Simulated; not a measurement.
Born–Oppenheimer molecular dynamics of F₂H₃NSi (7 atoms, charge 0, multiplicity 1). It starts from a rough guess of a transition structure, not a stationary point.

The calculation used an electronic-structure code, UKS B3LYP-D4/6-31G.

| Item | Value |
| --- | --- |
| ensemble | NVE (velocity Verlet) |
| time step | 0.5 fs |
| steps asked | 150 |
| starting velocities drawn for | 1000 K |
| seed | 17826 |

First frame:

```xyz
7
Properties=species:S:1:pos:R:3
Si -0.296 -1.221 -0.336
F 0.990 -1.292 -1.290
F -1.314 -0.593 -1.403
H -0.192 -0.337 0.951
N 0.227 0.841 0.468
H -0.490 1.529 0.647
H 1.076 1.073 0.964
```

Problem. What does the run give?

Solution. All steps were run.

```
steps done                                               : 150
time covered                                             : 75 fs
mean temperature over the second half                    : 2634 K
spread of the potential energy over the second half      : 50.5 meV per atom
mean potential energy of the second half above the start : -151.2 meV per atom
```

The conserved energy stayed within 2.6 meV per atom of its start (net change 0.24 meV per atom), so the integration is sound. The system heated up, since it started high on the potential surface and ran downhill. A run of 0.075 ps of so small a system gives no equilibrium averages. The orbitals stay closed-shell, which can raise the energy where a bond breaks towards radicals; this wasn't checked here. Limits of this set-up: no polarisation functions.

Problem. What happens to the structure?

Solution. The step under study would form Si1–H4, Si1–N5 and break H4–N5. These pairs go: Si1–H4 1.56 → 2.57 Å, Si1–N5 2.27 → 3.45 Å, H4–N5 1.34 → 1.01 Å. In the last frame they stand as before the step (other bonds may differ from the relaxed reactants and products). It ends as F2Si + H3N. Pairs count as bonded within 1.25 times the sum of covalent radii (0.12 Å more for H–H). Another seed would give other details.

Problem. How do temperature and energy run in time?

Solution. 
```tsv
time (fs)	T (K)	potential energy less start (eV)	conserved less start (meV/atom)
0.0	1000	0.000	0.00
2.5	1464	-0.298	0.34
5.0	2569	-1.021	-0.99
7.5	2737	-1.123	-0.13
10.0	3631	-1.702	-0.24
12.5	4028	-1.957	-0.04
15.0	4465	-2.249	-1.44
17.5	3206	-1.420	0.88
20.0	3528	-1.637	-0.48
22.5	2875	-1.213	-0.10
25.0	3142	-1.392	-1.07
27.5	1889	-0.565	1.38
30.0	1815	-0.529	-0.38
32.5	1456	-0.298	-0.46
35.0	2066	-0.696	-1.01
37.5	2046	-0.675	0.15
40.0	2294	-0.833	0.42
42.5	2293	-0.840	-0.53
45.0	2334	-0.865	-0.32
47.5	2832	-1.181	0.46
50.0	3180	-1.409	0.01
52.5	2983	-1.287	-0.84
55.0	2858	-1.199	0.25
57.5	3709	-1.753	-0.39
60.0	2976	-1.274	0.42
62.5	2723	-1.121	-1.00
65.0	1966	-0.622	0.39
67.5	2855	-1.207	-1.19
70.0	1989	-0.634	0.75
72.5	2132	-0.733	-0.17
75.0	1978	-0.631	0.24
```

The run took 5 min on 1 thread of Arm Neoverse V2 (shared host), peak memory 0.13 GiB.
